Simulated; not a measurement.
Reactions of GeH$_{4}$O$_{3}$, SMILES `[OH][GeH]([OH])[OH]`.

Program: an electronic-structure code. Geometries: PBE0-D4/def2-TZVP. ΔE: electronic, gas phase. CCSD(T)/CBS is the MP2 limit (def2-TZVPP, def2-QZVPP) plus CCSD(T) − MP2 in def2-TZVPP, frozen cores. This one scheme is used for every species, atoms too. Functionals use def2-TZVPP. Open shells (•) are unrestricted, without spin–orbit coupling. Spin–orbit coupling would lower the free atoms: a little for Cl, F, O; clearly for Ge. Bonds to Ge are less sure, by a few kJ/mol each and by 10 to 20 or more in all where they break to atoms, as the def2 sets lack core-valence functions. Scalar relativity is left out up to krypton. Each species was taken in one conformer, which may not be the lowest.

| reaction | CCSD(T)/CBS(def2) (kJ/mol) |
| --- | --- |
| `[OH][GeH]([OH])[OH]` + `[OH]`• → `[OH][Ge]([OH])[OH]`• + H₂O | -143 |
| `[OH][GeH]([OH])[OH]` → `[OH][GeH]` + `OO` | 539 |
| `[OH][GeH]([OH])[OH]` + F• → `[OH][Ge]([OH])[OH]`• + H–F | ? |
| `[OH][GeH]([OH])[OH]` + `O[SiH3]` → `[OH][GeH]([OH])[O][SiH3]` + H₂O | ? |
| `[OH][GeH]([OH])[OH]` + GeH₄ → `[OH][GeH]([OH])[GeH3]` + H₂O | 25 |
| `[OH][GeH]([OH])[OH]` + Cl• → `[OH][Ge]([OH])[OH]`• + HCl | -64 |
| `[OH][GeH]([OH])[OH]` + H₂ → `[OH][GeH2][OH]` + H₂O | 34 |
| `[OH][GeH]([OH])[OH]` → Ge• + 4 H• + 3 O• | 2858 |
| `[OH][GeH]([OH])[OH]` → `[OH][Ge]([OH])[OH]`• + H• | 386 |
| `[OH][GeH]([OH])[OH]` + CH₃OH → `C[O][GeH]([OH])[OH]` + H₂O | ? |

Task: Fill in the missing values. (Estimate.)

Result: Computed: `[OH][GeH]([OH])[OH]` + F• → `[OH][Ge]([OH])[OH]`• + H–F: -209.5 kJ/mol; `[OH][GeH]([OH])[OH]` + `O[SiH3]` → `[OH][GeH]([OH])[O][SiH3]` + H₂O: -19.3 kJ/mol; `[OH][GeH]([OH])[OH]` + CH₃OH → `C[O][GeH]([OH])[OH]` + H₂O: -3.1 kJ/mol.

Largest T1 diagnostic: 0.016, for `[OH][GeH]`.

Wall times of runs on species here (2 to 11 atoms): PBE0-D4/def2-TZVPP single point (16 runs), 0.05 to 7 s each; PBE0-D4/def2-TZVP vibrational analysis (14 runs), 0.15 s to 3.4 min each. They ran on 2 to 4 threads of AMD EPYC 7R13 or Arm Neoverse V1 (where recorded). Some hosts were shared, and the program was a development build.
